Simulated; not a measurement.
`F[SiH2][CH2][SnH2][F]` and `B[CH2][SnH2][F]` differ in one atom or group.

PBE0-D4/def2-TZVP geometries, multiplicity 1. Each molecule was computed in one conformer, which needn't be the lowest.

Elements past krypton have def2 core potentials.

```tsv
property	`F[SiH2][CH2][SnH2][F]`
size of the dipole moment (B3LYP/def2-TZVPP) / D	3.27
HOMO energy (PBE/def2-TZVPP) / eV	-7.50
HOMO energy (PBE0/def2-TZVPP) / eV	-8.82
size of the dipole moment (PBE/def2-TZVPP) / D	3.15
HOMO energy (B3LYP/def2-TZVPP) / eV	-8.59
LUMO energy (PBE0/def2-TZVPP) / eV	-0.84
```

Q: What does the change do to each property? (Estimate.)

A: the program gave:
```json
{"property": "size of the dipole moment (B3LYP/def2-TZVPP) / D", "`B[CH2][SnH2][F]`": "2.53", "shift": "-0.74"}
{"property": "HOMO energy (PBE/def2-TZVPP) / eV", "`B[CH2][SnH2][F]`": "-7.53", "shift": "-0.03"}
{"property": "HOMO energy (PBE0/def2-TZVPP) / eV", "`B[CH2][SnH2][F]`": "-8.75", "shift": "0.07"}
{"property": "size of the dipole moment (PBE/def2-TZVPP) / D", "`B[CH2][SnH2][F]`": "2.39", "shift": "-0.76"}
{"property": "HOMO energy (B3LYP/def2-TZVPP) / eV", "`B[CH2][SnH2][F]`": "-8.51", "shift": "0.08"}
{"property": "LUMO energy (PBE0/def2-TZVPP) / eV", "`B[CH2][SnH2][F]`": "-1.43", "shift": "-0.59"}
```

With PBE0 the HOMO rises by 0.07 eV and the LUMO falls by 0.59 eV, so the gap narrows by about 0.66 eV. PBE moves the HOMO by -0.03 eV and ωB97M-V by 0.09 eV. Dipoles are sizes alone; their direction can turn.

B3LYP here is the variant with VWN-RPA as its local correlation; programs differ in this.

Positive LUMOs are unbound, so they and the gaps depend on the basis.

Wall times of runs on species here (10 to 11 atoms): PBE0-D4/def2-TZVPP single point (2 runs), 1.4 to 6 s each on 2 to 4 threads; wB97M-V/def2-TZVPP single point (2 runs), 5.5 to 21 s each on 2 to 4 threads; PBE0-D4/def2-TZVP relaxation (2 runs), 24 to 38 s each on 2 to 4 threads, plus one NVIDIA H100 GPU for one of the runs. They ran on AMD EPYC 7R13 or Intel Xeon 6975P-C. The hosts and some GPUs were shared, so the times are rough. The program was a development build.
